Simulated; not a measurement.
## Relative stability

Two relaxed structures of CH$_{5}$BOSi, closed shell (PBE0-D4/def2-TZVP; forces vanish, vibrations not checked).

A:

```
atom    x (Å)    y (Å)    z (Å)
  B1  -0.3525   1.7297  -0.4594
 Si2   0.5273   0.5470   0.7748
  C3   0.0981  -1.1379   0.4963
  O4   0.5260  -2.2121   1.1684
  H5  -1.0760   1.2141  -1.2617
  H6  -0.2200   2.9159  -0.4684
  H7   1.4738   0.8107   1.8835
  H8   0.1362  -3.0161   0.8115
  H9  -0.5992  -1.3355  -0.3199
```

B:

```
9
angstrom
B -0.4253 1.7420 -0.1106
Si 0.4964 0.1016 0.4871
C 0.0054 -1.4658 -0.3351
O -0.4267 -1.2070 1.0097
H -1.6129 1.7363 -0.2322
H 0.1830 2.7187 -0.4325
H 1.8450 0.1506 1.1009
H -0.8019 -1.5082 -1.0633
H 0.7369 -2.2680 -0.4240
```

Program: an electronic-structure code. Basis: def2-TZVPP. Cores are frozen in the correlated methods. B3LYP uses VWN-RPA correlation.

Problem. Which structure is lower at CCSD(T), and by how much? (Judge from chemistry; the value comes from the calculation.)

Solution. The calculation gives: B, by 0.824 eV (electronic energy, against the other). By their contacts, A is CH₅BOSi ([BH2][SiH][CH][OH]) and B is CH₅BOSi ([BH2][SiH]1[CH2][O]1).

All methods give the same order:

```csv
method,E(B) − E(A) (eV)
PBE-D4,-0.643
r2SCAN-D4,-0.771
PBE0-D4,-0.787
B3LYP-D4,-0.729
wB97M-V,-0.928
HF,-1.083
MP2,-0.908
CCSD,-0.925
CCSD(T),-0.824
```

T1 diagnostic: at most 0.019. The restricted Hartree–Fock reference is unstable towards an unrestricted one at one or more of these structures.

Labels in which every atom is bracketed show which atoms are joined, not bond orders.

For scale, one of the runs: CCSD(T)/def2-TZVPP, 205 basis functions, launched by `dft run in.yaml --threads 2 --pin off --events-out ev --progress --plain --max-ram 4352MiB`. The run took 74 s on 2 CPU threads of an Arm Neoverse V2 (shared host), with 2.6 GiB of host memory at its peak.
